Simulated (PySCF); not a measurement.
The aim was a calculation of BO (SMILES [B]=O), doublet, geometry from GFN2-xTB with B3LYP/aug-cc-pVDZ, IEF-PCM(water) in PySCF.

The PySCF input:
```python
from pyscf import gto, scf, dft, solvent

mol = gto.M(
    atom='''
B    -0.00000000   -0.00000000   -0.72915907
O     0.00000000    0.00000000    0.45572442
''',
    basis='aug-cc-pvdz',
    spin=1,
    verbose=4,
)

mf = dft.UKS(mol)
mf.xc = 'b3lyp'
mf.PCM()
mf.kernel()
```

The log (banner, timings and long lists left out):

```
PySCF version 2.14.0

[INPUT] verbose = 4
[INPUT] num. atoms = 2
[INPUT] num. electrons = 13
[INPUT] charge = 0
[INPUT] spin (= nelec alpha-beta = 2S) = 1
[INPUT] symmetry False subgroup None
[INPUT] Mole.unit = angstrom
[INPUT] Symbol           X                Y                Z      unit          X                Y                Z       unit  Magmom
[INPUT]  1 B      0.000000000000   0.000000000000  -0.729159070000 AA    0.000000000000   0.000000000000  -1.377910943543 Bohr   0.0
[INPUT]  2 O      0.000000000000   0.000000000000   0.455724420000 AA    0.000000000000   0.000000000000   0.861194342076 Bohr   0.0

nuclear repulsion = 17.8642783154992
number of shells = 16
number of NR pGTOs = 70
number of NR cGTOs = 46
basis = aug-cc-pvdz
ecp = {}

******** <class 'pyscf.dft.uks.UKS'> ********
method = UKS
initial guess = minao
damping factor = 0
level_shift factor = 0
DIIS = <class 'pyscf.scf.diis.CDIIS'>
diis_start_cycle = 1
diis_space = 8
diis_damp = 0
SCF conv_tol = 1e-09
SCF conv_tol_grad = None
SCF max_cycles = 50
direct_scf = True
direct_scf_tol = 1e-13
number electrons alpha = 7  beta = 6
XC library pyscf.dft.libxc version 7.1.2
    S. Lehtola, C. Steigemann, M. J. T. Oliveira, and M. A. L. Marques,  SoftwareX 7, 1–5 (2018)
XC functionals = b3lyp
    P. J. Stephens, F. J. Devlin, C. F. Chabalowski, and M. J. Frisch,  J. Phys. Chem. 98, 11623 (1994)
radial grids:
    Treutler-Ahlrichs [JCP 102, 346 (1995); DOI:10.1063/1.469408] (M4) radial grids

becke partition: Becke, JCP 88, 2547 (1988); DOI:10.1063/1.454033
pruning grids: <function nwchem_prune>
grids dens level: 3
symmetrized grids: False
atomic radii adjust function: <function treutler_atomic_radii_adjust>
small_rho_cutoff = 0
Set gradient conv threshold to 3.16228e-05
tot grids = 28128
init E= -100.17313105432

cycle= 1 E= -99.8683965520583  delta_E= 0.305  |g|= 0.622  |ddm|= 1.26
cycle= 2 E= -97.9754477152558  delta_E= 1.89  |g|= 2.02  |ddm|= 1.56
cycle= 3 E= -100.035928708403  delta_E= -2.06  |g|= 0.0657  |ddm|= 1.31
cycle= 4 E= -100.03921492629  delta_E= -0.00329  |g|= 0.0192  |ddm|= 0.108
cycle= 5 E= -100.039467685412  delta_E= -0.000253  |g|= 0.00415  |ddm|= 0.0274
cycle= 6 E= -100.039492825394  delta_E= -2.51e-05  |g|= 0.00148  |ddm|= 0.00754
cycle= 7 E= -100.039499486475  delta_E= -6.66e-06  |g|= 0.000577  |ddm|= 0.00459
cycle= 8 E= -100.039500366815  delta_E= -8.8e-07  |g|= 0.00011  |ddm|= 0.002
cycle= 9 E= -100.039500386206  delta_E= -1.94e-08  |g|= 4.58e-05  |ddm|= 0.000284
cycle= 10 E= -100.039500387402  delta_E= -1.2e-09  |g|= 1.41e-06  |ddm|= 5.34e-05
cycle= 11 E= -100.039500387404  delta_E= -1.34e-12  |g|= 1.5e-07  |ddm|= 2.65e-06
Extra cycle  E= -100.039500387403  delta_E= 2.27e-13  |g|= 2.93e-07  |ddm|= 3.46e-07
converged SCF energy = -100.039500387403  <S^2> = 0.75707069  2S+1 = 2.0070582
```

**Question.** Why isn't this the intended calculation, and what should change?

**Answer.** mf.PCM() returns a new object, which wasn't kept. The run ends without an error, but with the wrong result: -100.03950 Eh against -100.04469 Eh for the correct input (3.25 kcal/mol). Mend: mf = mf.PCM().
```diff
 mf.xc = 'b3lyp'
-mf.PCM()
+mf = mf.PCM()
+mf.with_solvent.method = 'IEF-PCM'
+mf.with_solvent.eps = 78.3553
 mf.kernel()
```
